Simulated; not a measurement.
cis-Ni(CN)2(CO)2 (NiC4N2O2). Total charge 0; singlet. Geometry relaxed at PBE0-D4/def2-SVP.

```xyz
9

Ni   -0.021    0.011    0.115
C     1.129   -0.940   -0.961
N     1.892   -1.578   -1.564
C    -0.695    0.709   -1.449
N    -1.179    1.200   -2.385
C    -1.259    1.054    0.962
O    -2.040    1.717    1.430
C     0.812   -0.817    1.515
O     1.360   -1.356    2.338
```

(1) Estimate the harmonic wavenumbers at RKS PBE0-D4/def2-SVP (unscaled). Is this a minimum?

Answers

(1) 58, 92, 93, 94, 102, 255, 272, 318, 371, 390, 395, 400, 434, 455, 514, 537, 556, 2280, 2302, 2315, 2318 cm⁻¹. Yes, no mode is imaginary beyond noise. Zero-point energy 87.0 kJ/mol. Hardware: 4 threads of Arm Neoverse N1 on a shared host. Wall time 3.4 min.
